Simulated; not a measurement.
A set of 12 reactions (ligand exchange), with CCSD(T)/CBS values in kJ/mol:

```tsv
reaction	ΔE
`CN[SiH2][SiH3]` + `[CH2]1[NH][AlH]1` → `[SiH3][SiH2][N]1[CH2][AlH]1` + CH₃NH₂	-29.4
`N=C[SiH2]F` + `OBS` → `F[SiH2]OBS` + `C=N`	-118.7
`C[SiH2][Zn][NH2]` + `CCS` → `CCS[SiH2]C` + `[NH2][ZnH]`	-37.8
`[F][Sc]([Cl])[O][SiH3]` + `CC(O)O` → `CC(O)O[SiH3]` + `[OH][Sc]([F])[Cl]`	34.0
`[SiH3]O[Si]Br` + `[OH][SbH2]` → `[SiH3][O][SbH2]` + `O[Si]Br`	-0.3
`CC(O)[SiH3]` + `[CH3][AlH][SH]` → `[CH3][AlH][S][SiH3]` + `CCO`	-82.6
`[NH2][AlH][CH]1CC1` + `CNC` → `C[N](C)[AlH][NH2]` + `C1CC1`	-82.4
`N[SiH2][SbH][OH]` + `N[SiH](O)Cl` → `N[SiH2]O[SiH](N)Cl` + `[OH][SbH2]`	-100.1
`B[S][AlH2]` + `C=N` → `C=[N][AlH2]` + `BS`	25.5
`[Li][O][Si](C)(C)C` + `[Li][OH]` → `[Li][O][Li]` + `C[Si](C)(C)O`	115.7
`C[SiH2][GeH2][SH]` + `O[AsH2]` → `C[SiH2][AsH]O` + `[SH][GeH3]`	-5.2
`[CH3][Al]([OH])[SiH3]` + `CCSS` → `CCSS[SiH3]` + `[CH3][AlH][OH]`	-52.0
```

Gas-phase electronic energies from the program, PBE0-D4/def2-TZVP geometries. CCSD(T)/CBS is the MP2 limit (def2-TZVPP, def2-QZVPP) plus CCSD(T) − MP2 in def2-TZVPP, frozen cores. This one scheme is used for every species. Functionals use def2-TZVPP. B3LYP here is the variant with VWN-RPA as its local correlation; programs differ in this. def2 core potentials past Kr. For As, Br, Ge, Li, Sb, Sc outer-core shells are correlated without core-valence functions, which leaves a few kJ/mol of doubt a bond. Scalar relativity is left out up to krypton. Each species was taken in one conformer, which may not be the lowest.

(1) Give the mean, mean absolute and largest difference (level minus CCSD(T)/CBS, kJ/mol) for: PBE-D4, r2SCAN-D4, PBE0-D4, ωB97X-V, ωB97M-V, PBE, r2SCAN, B3LYP, HF/def2-TZVPP, MP2/def2-TZVPP, SCS-MP2/def2-TZVPP, CCSD(T)/def2-TZVPP, MP2/def2-QZVPP, HF/CBS(def2). (Best estimate.)

The largest T1 diagnostic in the set is 0.021, for `[Li][O][Li]` (customary mark 0.02).

CCSD(T)/CBS is a level of theory with its own doubt, and the functionals carry their triple-zeta basis error, so these figures describe this set and don't rank the functionals.

Results:

(1) The program gave:
```csv
level,mean,mean absolute,largest
PBE-D4,2.8,7.7,17.9
r2SCAN-D4,-1.0,3.1,-10.1
PBE0-D4,1.8,4.2,10.0
ωB97X-V,-1.0,2.8,-5.1
ωB97M-V,-2.0,3.4,-6.6
PBE,4.3,9.6,20.4
r2SCAN,-0.6,3.2,-10.3
B3LYP,-0.2,5.3,-15.5
HF/def2-TZVPP,-3.9,6.8,-23.7
MP2/def2-TZVPP,-4.2,4.2,-9.4
SCS-MP2/def2-TZVPP,-4.0,4.0,-10.4
CCSD(T)/def2-TZVPP,-0.9,2.1,-7.1
MP2/def2-QZVPP,-3.8,3.8,-11.5
HF/CBS(def2),-4.1,7.4,-25.7
```

Wall-clock times of runs on species here (3 to 15 atoms): PBE-D4/def2-TZVPP single point (46 runs), 0.66 to 12 s each on 2 to 4 threads, plus one NVIDIA H100 GPU for 3 of the runs; B97M-V/def2-TZVPP single point (36 runs), 1.6 to 25 s each on 2 to 4 threads, plus one NVIDIA H100 GPU for one of the runs; MP2/def2-QZVPP single point (39 runs), 4.2 to 70 s each on 2 to 4 threads, plus one NVIDIA H100 GPU for 5 of the runs; PBE0-D4/def2-TZVP vibrational analysis (36 runs), 2.2 s to 9.5 min each on 2 to 4 threads, plus one NVIDIA H100 GPU for 3 of the runs. They ran on various AMD EPYC, Arm Neoverse and Intel Xeon processors (where recorded). Some hosts and some GPUs were shared, and the program was a development build.
